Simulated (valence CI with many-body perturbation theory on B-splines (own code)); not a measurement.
# Mc LXXXV: E2, M1 decay

Level of theory: valence CI with perturbative core correlation (CI+MBPT): three valence electrons over a frozen Dirac-Fock core [Ar] 3d10, a basis of 11 s, 11 p, 10 d, 8 f, 5 g, 2 h functions for each j, with the one-electron correlation potential Σ1 (screened to all orders), the two-electron term Σ2, the three-electron term Σ3, Breit, model QED; selected single and double excitations, second order for the rest, scaled by the run's own slope (own B-spline code, finite nucleus).

The last digits are not significant, and no measured levels were compared; by estimate large intervals hold to a few tenths of a per cent, small ones and those within an open d or f shell to about a per cent. The list stops below the first excitations out of the core. The start configuration was taken from a lighter ion of the sequence.

Lines 1 to 17 of 17 in falling wavelength, among levels below 27297 × 10³ cm⁻¹, chosen from the decays that carry over 1 % of a level's rate. Wavelengths and rates use the calculated energies. Electric multipoles are in the length gauge, E1 and E2 with the static RPA response of the core. S is in atomic units (e²a₀⁴ for E2 and M2, e²a₀⁶ for E3), for M1 in squared Bohr magnetons. Weak lines are less certain than strong ones. Lines between different terms over intervals too small for the method are left out, as are lines whose strength nearly cancels.

Levels are named by their leading jj configuration (3d3/2^4 stands for four electrons in 3d with j = 3/2), which in mixed levels can hold well under half, so a name can repeat and another be missing. Letters in brackets count levels of one name in rising energy.

| λ vac (Å) | Upper | Lower | Type | A (s⁻¹) | S (a.u.) |
| --- | --- | --- | --- | --- | --- |
| 11.37 | (4s 4p3/2 4d5/2) J=9/2 | (4s 4p1/2 4d5/2) J=5/2 [b] | E2 | 1.83e+08 | 3.11e-04 |
| 11.26 | (4s 4p3/2 4d5/2) J=9/2 | (4s 4p1/2 4d5/2) J=7/2 | M1 | 5.41e+09 | 2.87e+00 |
| 11.26 | (4s 4p3/2 4d5/2) J=9/2 | (4s 4p1/2 4d5/2) J=7/2 | E2 | 9.51e+08 | 1.54e-03 |
| 11.12 | (4s 4p3/2 4d5/2) J=9/2 | (4s 4p1/2 4d5/2) J=5/2 [a] | E2 | 1.83e+09 | 2.78e-03 |
| 11.05 | (4s 4p1/2 4p3/2) J=5/2 | (4s 4p1/2^2) J=1/2 | E2 | 2.48e+09 | 2.19e-03 |
| 10.94 | (4s^2 4p3/2) J=3/2 | (4s^2 4p1/2) J=1/2 | M1 | 5.49e+09 | 1.07e+00 |
| 10.94 | (4s^2 4p3/2) J=3/2 | (4s^2 4p1/2) J=1/2 | E2 | 3.15e+09 | 1.77e-03 |
| 7.540 | (4s 4p1/2 4d3/2) J=5/2 | (4s^2 4p1/2) J=1/2 | E2 | 1.58e+10 | 2.07e-03 |
| 7.476 | (4p1/2^2 4d3/2) J=3/2 | (4s 4p1/2^2) J=1/2 | E2 | 2.47e+10 | 2.06e-03 |
| 6.653 | (4s 4p1/2 4d5/2) J=5/2 [b] | (4s^2 4p1/2) J=1/2 | E2 | 4.30e+10 | 3.00e-03 |
| 6.644 | (4s 4p1/2 4d5/2) J=3/2 | (4s^2 4p1/2) J=1/2 | E2 | 5.22e+10 | 2.41e-03 |
| 6.637 | (4p1/2^2 4d5/2) J=5/2 | (4s 4p1/2^2) J=1/2 | E2 | 3.47e+10 | 2.39e-03 |
| 6.620 | (4s 4p3/2 4d5/2) J=1/2 | (4s^2 4p3/2) J=3/2 | E2 | 5.06e+10 | 1.15e-03 |
| 6.327 | (4s 4p1/2 4f5/2) J=5/2 [b] | (4s 4p1/2^2) J=1/2 | E2 | 4.36e+10 | 2.37e-03 |
| 6.325 | (4s 4p1/2 4f5/2) J=3/2 | (4s 4p1/2^2) J=1/2 | E2 | 4.25e+10 | 1.54e-03 |
| 6.309 | (4s^2 4f5/2) J=5/2 | (4s^2 4p1/2) J=1/2 | E2 | 4.23e+10 | 2.26e-03 |
| 6.282 | (4s 4p3/2 4f5/2) J=1/2 | (4s 4p1/2 4p3/2) J=3/2 [a] | E2 | 3.18e+10 | 5.56e-04 |

Timing: the run behind this took 81 s (wall time) on one thread of Arm Neoverse V1. The host was shared with other jobs, which can slow a run.
